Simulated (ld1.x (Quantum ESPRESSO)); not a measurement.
PBE TM semilocal dataset for zinc (Zn), scalar-relativistic all-electron reference.

ld1.x (Quantum ESPRESSO) 7.5 was run on this input:

```
&input
   title='Zn', zed=30., rel=1, dft='PBE', iswitch=3,
   config='[Ar] 3d10 4s1.75 4p0.25',
   nld=3, rlderiv=1.60, eminld=-12.0, emaxld=5.0, deld=0.04
 /
 &inputp
   pseudotype=1, tm=.true., lloc=0,
   nlcc=.true., rcore=0.45,
   file_pseudopw='Zn.pp', file_wfcaegen='ae.wfc', file_wfcncgen='nc.wfc'
 /
3
3P  2  1   6.00   0.00  0.70  0.70  0.0
3D  3  2  10.00   0.00  1.45  1.45  0.0
3S  1  0   2.00   0.00  0.60  0.60  0.0
 &test
   configts(1)='3s2 3p6 3d10 4s1.75 4p0.25'
 /
```

Command:

```bash
ld1.x < Zn.in > Zn.out
```

Output (shortened: banner, matrices, multipoles, cross overlaps and the repeated all-electron block are left out):

```
Program LD1 v.7.5
     --------------------------- All-electron run ----------------------------

     Zn
     scalar relativistic calculation

     atomic number is 30.00
     dft =PBE   lsd =0 sic =0 latt =0  beta=0.20 tr2=1.0E-14
     Exchange-correlation= PBE
                           (   1   4   3   4   0   0   0)
     mesh =1201 r(mesh) =  99.36527 a.u. xmin = -7.00 dx = 0.01250
     1 Ry =  13.60569312 eV, c = 137.03599908

     n l     nl                  e(Ry)          e(Ha)          e(eV)
     1 0     1S 1( 2.00)      -700.1745      -350.0873     -9526.3595
     2 0     2S 1( 2.00)       -85.1792       -42.5896     -1158.9224
     2 1     2P 1( 6.00)       -73.8383       -36.9191     -1004.6208
     3 0     3S 1( 2.00)        -9.5438        -4.7719      -129.8506
     3 1     3P 1( 6.00)        -6.1756        -3.0878       -84.0228
     3 2     3D 1(10.00)        -0.7901        -0.3950       -10.7495
     4 0     4S 1( 1.75)        -0.4692        -0.2346        -6.3844
     4 1     4P 1( 0.25)        -0.1038        -0.0519        -1.4119

     final scf error:  8.7E-15 reached in  30 iterations

     Etot =   -3591.950594 Ry,   -1795.975297 Ha,  -48870.977493 eV

     Ekin =    3649.141274 Ry,    1824.570637 Ha,   49649.096342 eV
     Encl =   -8654.287185 Ry,   -4327.143592 Ha, -117747.575631 eV
     Eh   =    1556.182788 Ry,     778.091394 Ha,   21172.945453 eV
     Exc  =    -142.987471 Ry,     -71.493736 Ha,   -1945.443657 eV

     normalization and overlap integrals

     s(1S/1S) =  1.000000  <r> =   0.0503  <r2> =    0.0034  r(max) =   0.0329
     s(2S/2S) =  1.000000  <r> =   0.2262  <r2> =    0.0604  r(max) =   0.1894
     s(2P/2P) =  1.000000  <r> =   0.1983  <r2> =    0.0482  r(max) =   0.1513
     s(3S/3S) =  1.000000  <r> =   0.6810  <r2> =    0.5361  r(max) =   0.5908
     s(3P/3P) =  1.000000  <r> =   0.7133  <r2> =    0.6015  r(max) =   0.5908
     s(3D/3D) =  1.000000  <r> =   0.9093  <r2> =    1.1240  r(max) =   0.5691
     s(4S/4S) =  1.000000  <r> =   2.6282  <r2> =    8.1176  r(max) =   2.0882
     s(4P/4P) =  1.000000  <r> =   4.2811  <r2> =   22.6777  r(max) =   3.0383

     ------------------------ End of All-electron run ------------------------

     --------------------- Generating NC pseudopotential ---------------------

      Generating local pot.: lloc=0, matching radius rcloc =   0.6000

      Computing core charge for nlcc:

       r > 0.45 : true rho core
       r < 0.45 : rho core = a sin(br)/r    a=  12.81  b=   6.06

      Integrated core pseudo-charge :   3.14

      Wfc   3P  rcut= 0.704  Using Troullier-Martins method

      Wfc   3D  rcut= 1.453  Using Troullier-Martins method

     ------------------- End of pseudopotential generation -------------------

     Computing logarithmic derivative in   1.59611
     Computing logarithmic derivative in   1.59611
     Computing the partial wave expansion
       no projector for channel:   0
     R is outside the sphere for l=    1 j= 0.00
     R is outside the sphere for l=    2 j= 0.00

     ---------------------- Testing the pseudopotential ----------------------

     Zn
     scalar relativistic calculation

     atomic number is 30.00   valence charge is 20.00
     dft =PBE   lsd =0 sic =0 latt =0  beta=0.20 tr2=1.0E-14
     mesh =1201 r(mesh) =  99.36527 xmin = -7.00 dx = 0.01250

     n l     nl             e AE (Ry)        e PS (Ry)    De AE-PS (Ry)
     1 0     3S   1( 2.00)       -9.54385       -9.54434        0.00050
     2 1     3P   1( 6.00)       -6.17556       -6.17582        0.00026
     3 2     3D   1(10.00)       -0.79007       -0.79008        0.00000
     2 0     4S   1( 1.75)       -0.46925       -0.47284        0.00360
     3 1     4P   1( 0.25)       -0.10377       -0.10412        0.00035

     eps = 3.6E-15  iter = 15

     Etot =   -3591.950594 Ry,   -1795.975297 Ha,  -48870.977493 eV
     Etotps =  -443.673083 Ry,    -221.836542 Ha,   -6036.479815 eV

     Ekin =     187.506929 Ry,      93.753465 Ha,    2551.161738 eV
     Encl =    -952.438451 Ry,    -476.219225 Ha,  -12958.585281 eV
     Ehrt =     386.842499 Ry,     193.421249 Ha,    5263.260323 eV
     Ecxc =     -46.149302 Ry,     -23.074651 Ha,    -627.893244 eV
     (Ecc =      -3.465867 Ry,      -1.732934 Ha,     -47.155529 eV)
     Epseu=     -19.434758 Ry,      -9.717379 Ha,    -264.423351 eV

     ---------------------- End of pseudopotential test ----------------------
```

ld1.x takes every shell without a wave as core, so the model core holds the 4p, 4s electrons as well and exchange and correlation see them twice. This cancels in the reference configuration, but the file is broken for other ones, and its errors say nothing about a proper core correction.

Generation and configuration tests took about 2.1 s on one core of a shared server CPU.
